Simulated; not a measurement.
Computed with an electronic-structure code on PBE0-D4/def2-TZVP structures; ΔE is electronic, products minus reactants. CCSD(T)/CBS adds triple-zeta CCSD(T) − MP2 to the extrapolated MP2 energy (def2 sets, frozen cores). DFT in def2-TZVPP. HSE06 is defined as in plane-wave codes. One conformer a species, not always the lowest.

Reaction (substitution at a C–C bond): `F/C(Cl)=C\C(F)F` + `O[SiH3]` → `FC(F)O[SiH3]` + `C=C(F)Cl`

```
             level  ΔE (kJ/mol)  difference from CCSD(T)/CBS
       LDA (SPW92)         -7.8                         -2.4
         r2SCAN-D4        -10.4                         -5.0
      CAM-B3LYP-D4        -11.4                         -6.0
           ωB97M-V        -10.1                         -4.7
            B2PLYP         -8.3                         -2.9
               PBE         -5.3                          0.1
            revPBE         -4.7                          0.7
              BLYP         -7.4                         -2.0
            r2SCAN        -10.6                         -5.2
              PBE0         -7.5                         -2.1
             HSE06         -7.4                         -2.0
           LC-ωPBE         -8.6                         -3.2
     HF/def2-TZVPP        -20.7                        -15.3
SCS-MP2/def2-TZVPP         -6.4                         -1.0
     MP2/CBS(def2)         -1.7                          3.7
    CCSD/CBS(def2)         -6.5                         -1.1
       CCSD(T)/CBS         -5.4                            0
```

Largest T1 diagnostic among the species: 0.012.

At CCSD(T), def2-SVP lies −17.7 kJ/mol from the extrapolated value and def2-TZVPP −2.7 kJ/mol. In def2-TZVPP, CCSD(T) changes the Hartree–Fock value by +12.6 kJ/mol (the triples alone add +1.1 kJ/mol) and MP2 changes it by +16.2 kJ/mol.

CCSD(T)/CBS has its own doubt, a few kJ/mol and more with outer-core shells, so smaller differences from it don't rank the levels.

Wall times of runs on species here (6 to 9 atoms): PBE0-D4/def2-TZVPP single point (4 runs), 1 to 4.9 s each; CAM-B3LYP-D4/def2-TZVPP single point (4 runs), 1.1 to 6 s each; r2SCAN-D4/def2-TZVPP single point (4 runs), 2 to 6.5 s each; B97M-V/def2-TZVPP single point (4 runs), 3.5 to 10 s each; PBE0-D4/def2-TZVP relaxation (4 runs), 6 to 72 s each; PBE0-D4/def2-TZVP vibrational analysis (4 runs), 22 s to 3.5 min each. They ran on 2 to 4 threads of Intel Xeon at 2.5 GHz (where recorded). Some hosts were shared with other jobs. The program was a development build.
